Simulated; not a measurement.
Consider the substitution at a C–C bond: `OCCCO` + `N[SiH3]` → `OCN[SiH3]` + `CCO`.

Calculated with an electronic-structure code (gas phase, PBE0-D4/def2-TZVP geometries, no zero-point term in ΔE). CBS: MP2 limit from def2 TZ/QZ plus the TZ coupled-cluster correction, frozen cores. This one scheme is used for every species. Functionals use def2-TZVPP. One conformer a species, not always the lowest.

`OCCCO`:

Z-matrix (Å, degrees):
```
C
C 1 1.517
O 1 1.414 2 113.3
H 1 1.094 2 110.0 3 117.8
H 1 1.098 2 109.9 3 -124.6
C 2 1.517 1 113.0 3 -62.7
H 2 1.099 1 109.2 3 59.6
H 2 1.095 1 109.3 3 175.6
H 3 0.961 1 108.2 2 -65.5
O 6 1.413 2 112.8 1 -178.4
H 6 1.094 2 109.6 1 -61.0
H 6 1.096 2 110.0 1 56.5
H 10 0.960 6 108.3 2 -65.8
```

`N[SiH3]`:

```xyz
7

N     1.030   -0.145   -0.236
Si   -0.626   -0.004    0.207
H     1.703    0.505    0.140
H     1.274   -0.402   -1.179
H    -0.695    0.108    1.686
H    -1.358    1.168   -0.362
H    -1.328   -1.229   -0.256
```

`OCN[SiH3]`:

Z-matrix (Å, degrees):
```
C
N 1 1.432
O 1 1.405 2 112.6
H 1 1.100 2 107.8 3 123.0
H 1 1.095 2 112.6 3 -118.2
Si 2 1.720 1 124.6 3 -131.5
H 2 1.009 1 113.6 3 66.4
H 3 0.962 1 107.2 2 51.8
H 6 1.492 2 115.2 1 -74.4
H 6 1.487 2 108.0 1 45.4
H 6 1.485 2 107.6 1 165.3
```

`CCO`:

Z-matrix (Å, degrees):
```
C
C 1 1.513
H 1 1.092 2 110.6
H 1 1.093 2 110.8 3 120.4
H 1 1.095 2 111.1 3 -120.1
O 2 1.413 1 112.9 3 56.8
H 2 1.099 1 110.2 3 -178.8
H 2 1.093 1 110.3 3 -60.9
H 6 0.961 2 108.2 1 58.8
```

| level | ΔE (eV) |
| --- | --- |
| BLYP-D4 | 0.01 |
| ωB97M-V | 0.08 |
| MP2/def2-SVP | 0.03 |
| CCSD/def2-TZVPP | 0.09 |

(1) What does CCSD(T)/CBS give? (An estimate is asked.)

(2) What do rigid-rotor, harmonic-oscillator terms from PBE0-D4/def2-TZVP frequencies (298.15 K, 1 bar) make of the CCSD(T)/CBS value? (Best estimate.)

Largest T1 diagnostic among the species: 0.011.

Results:

(1) The calculation gave: +0.10 eV. The listed levels differ from it by -0.09, -0.02, -0.07, -0.01 eV.

(2) The program gave: ΔZPE = +0.01 eV, ΔH = +0.11 eV, ΔS = 2 J/(mol·K), ΔG = +0.10 eV.

At CCSD(T), def2-SVP lies −0.08 eV from the extrapolated value and def2-TZVPP −0.02 eV. Leaving LDA and LC-ωPBE aside and taking each functional with its dispersion term where it has one, the values spread over 0.07 eV, from BLYP-D4 to ωB97M-V.

CCSD(T)/CBS has its own doubt, a few kJ/mol and more with outer-core shells, so smaller differences from it don't rank the levels.

Wall-clock times of runs on species here (7 to 13 atoms): BLYP-D4/def2-TZVPP single point (4 runs), 0.5 to 2.6 s each on 2 to 4 threads; LC-wPBE/def2-TZVPP single point (3 runs), 0.7 to 3.3 s each on 4 threads; CCSD(T)/def2-SVP single point (4 runs), 0.3 to 8.5 s each on 2 to 4 threads; wB97M-V/def2-TZVPP single point (4 runs), 2.3 to 14 s each on 2 to 4 threads; PBE0-D4/def2-TZVP relaxation (4 runs), 4 to 43 s each on 2 to 4 threads; CCSD(T)/def2-TZVPP single point (4 runs), 3.6 s to 6.4 min each on 2 to 4 threads. They ran on Arm Neoverse V1 or Arm Neoverse V2 (where recorded). Some hosts were shared, and the program was a development build.
